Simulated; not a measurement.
The gradient vanishes at this geometry of [H3O2]+ (point group Cs).

```xyz
5

O      0.7399    -0.3512     0.4350
O     -0.3940     0.1888    -0.2354
H      1.4236    -0.2429    -0.2509
H     -0.7087     0.9342     0.3174
H     -1.0606    -0.5288    -0.2660
```
Charge +1, spin multiplicity 1.

Problem. Minimum or saddle, according to r2SCAN0/def2-TZVP, restricted?

Solution. Minimum. Vibrational wavenumbers (cm⁻¹): 442, 926, 1045, 1214, 1518, 1674 (the lowest ones).
